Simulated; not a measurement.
All-electron atom: Ds in [Rn] 5f14 6d9 7s1 (a chosen configuration; the ground configuration is not known). Method: Dirac Kohn-Sham, PBE, spin-unpolarised, spherical densities, finite nucleus; open shells fill j = l - 1/2 first; Fermi nuclear charge, rms radius 6.05 fm (estimated from 0.836 A^(1/3) + 0.57 fm); computed with a radial shooting solver on a logarithmic mesh with Libxc functionals.

X-ray form factor f0, the Fourier transform of the density (f0(0) = 110):

sin(theta)/lambda (1/angstrom),f0 (electrons)
0.05,108.575
0.1,104.821
0.15,99.805
0.2,94.416
0.25,89.135
0.3,84.156
0.4,75.253
0.5,67.670
0.6,61.228
0.8,51.102
1,43.738
1.25,37.085
1.5,32.064
2,24.257

The run behind this needed 0.25 s on one thread (processor not recorded).
